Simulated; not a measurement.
Total energies of Ru(dmbd)(CO)3 (C9H10O3Ru) from the program at PBE-D4/def2-SVP, gas phase (1 Eh = 27.2114 eV = 2625.5 kJ/mol). The reference geometry is relaxed at PBE-D4/def2-SVP.

```csv
state,geometry,energy (Eh)
charge 0 singlet,reference,-668.62581
charge 1 doublet,reference,-668.33131
charge -1 doublet,reference,-668.60380
charge 0 triplet,relaxed at PBE-D4/def2-SVP,-668.54362
free Ru atom (quintet),–,-94.79273
free C atom (triplet),–,-37.75124
free H atom (doublet),–,-0.49863
free O atom (triplet),–,-74.91467
```

In the def2 sets Ru takes a core potential; there is no spin–orbit coupling.

Work out the vertical ionisation energy to the doublet.

E(charge 1 doublet) − E(charge 0 singlet) = -668.33131 − (-668.62581) = 0.29450 Eh = 8.01 eV. For comparison, −ε of the highest occupied level is 5.60 eV at this level, 2.41 eV less.

Work out the vertical electron affinity, to the doublet.

E(charge 0 singlet) − E(charge -1 doublet) = -668.62581 − (-668.60380) = -0.02201 Eh = -0.60 eV; negative, so the extra electron isn't bound. The basis lacks diffuse functions, which makes affinities too small.

Give the fundamental gap IE − EA, the Mulliken electronegativity (IE + EA)/2 and the hardness (IE − EA)/2.

From the values in Eh: IE − EA = 0.29450 − (-0.02201) = 0.31651 Eh = 8.61 eV; (IE + EA)/2 = 3.71 eV; (IE − EA)/2 = 4.31 eV. The HOMO–LUMO gap of the same run is 3.93 eV, 4.68 eV smaller than the fundamental gap.

Which of the charge 0 states is lowest, and how far above it are the others?

The singlet. triplet: -668.54362 − (-668.62581) = 0.08219 Eh = 215.8 kJ/mol.

What is the binding energy per atom against free atoms?

Atoms: 1 × (-94.79273) + 9 × (-37.75124) + 10 × (-0.49863) + 3 × (-74.91467) = -664.28420 Eh. Binding: -664.28420 − (-668.62581) = 4.34161 Eh = 118.14 eV, or 5.14 eV for each of 23 atoms (no zero-point energy, no counterpoise term).

At PBE-D4/def2-SVP the highest occupied level of the charge -1 doublet lies above zero (up to 2.93 eV). By energy differences it is unbound by 0.60 eV (vertical, against the charge 0 singlet, at PBE-D4/def2-SVP) and held by the finite basis.

Run times: 4 timed runs behind this (PBE-D4/def2-SVP single point; inputs of 23 atoms) took 6 to 30 s of wall time each, on 4 threads of Arm Neoverse V1. Launch command: `dft run in.yaml --threads 4 --pin off --events-out ev --progress --plain --max-ram 6963MiB`. The hosts were shared, and the program was a development build.
